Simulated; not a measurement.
`O[SiH](O)/C=C/[SiH3]` + `O[BH][AlH2]` → `[AlH2][BH]O[SiH3]` + `C=C[SiH](O)O`  (ligand exchange at the Si–C bond)

Program: an electronic-structure code. Geometries: PBE0-D4/def2-TZVP. ΔE: electronic, gas phase. CBS: MP2 limit from def2 TZ/QZ plus the TZ coupled-cluster correction, frozen cores. DFT in def2-TZVPP. B3LYP here is the variant with VWN-RPA as its local correlation; programs differ in this. One conformer a species, not always the lowest.

```
             level  ΔE (kcal/mol)  difference from CCSD(T)/CBS
            PBE-D4          -17.0                          3.7
         r2SCAN-D4          -19.8                          0.9
           PBE0-D4          -18.2                          2.5
          B3LYP-D4          -20.7                          0.0
           ωB97X-V          -20.4                          0.3
           ωB97M-V          -20.3                          0.4
            B2PLYP          -21.4                         -0.7
               PBE          -17.2                          3.5
            r2SCAN          -19.9                          0.8
              PBE0          -18.5                          2.2
             B3LYP          -21.2                         -0.5
     HF/def2-TZVPP          -25.4                         -4.7
    MP2/def2-TZVPP          -20.9                         -0.2
SCS-MP2/def2-TZVPP          -21.8                         -1.1
   CCSD/def2-TZVPP          -21.4                         -0.7
CCSD(T)/def2-TZVPP          -20.6                          0.1
     HF/def2-QZVPP          -25.8                         -5.1
    MP2/def2-QZVPP          -21.1                         -0.4
SCS-MP2/def2-QZVPP          -22.0                         -1.3
      HF/CBS(def2)          -25.8                         -5.1
     MP2/CBS(def2)          -21.0                         -0.3
    CCSD/CBS(def2)          -21.5                         -0.8
       CCSD(T)/CBS          -20.7                            0
```

Largest T1 diagnostic among the species: 0.014.

In def2-TZVPP, CCSD(T) changes the Hartree–Fock value by +4.8 kcal/mol (the triples alone add +0.7 kcal/mol) and MP2 changes it by +4.5 kcal/mol. From PBE to PBE0 (25 % exact exchange), in def2-TZVPP and without D4, ΔE moves by −1.3 kcal/mol.

CCSD(T)/CBS has its own doubt, a few kJ/mol and more with outer-core shells, so smaller differences from it don't rank the levels.

Wall times of runs on species here (7 to 14 atoms): PBE-D4/def2-TZVPP single point (4 runs), 0.7 to 63 s each on 2 to 4 threads, plus one NVIDIA H100 GPU for one of the runs; r2SCAN-D4/def2-TZVPP single point (4 runs), 1.2 to 48 s each on 2 to 4 threads, plus one NVIDIA H100 GPU for one of the runs; MP2/def2-QZVPP single point (4 runs), 3.4 to 20 s each on 2 to 4 threads, plus one NVIDIA H100 GPU for one of the runs; PBE0-D4/def2-TZVP vibrational analysis (3 runs), 17 s to 2.1 min each on 2 to 4 threads. They ran on various AMD EPYC, Arm Neoverse and Intel Xeon processors. The hosts and some GPUs were shared, so the times are rough. The program was a development build.
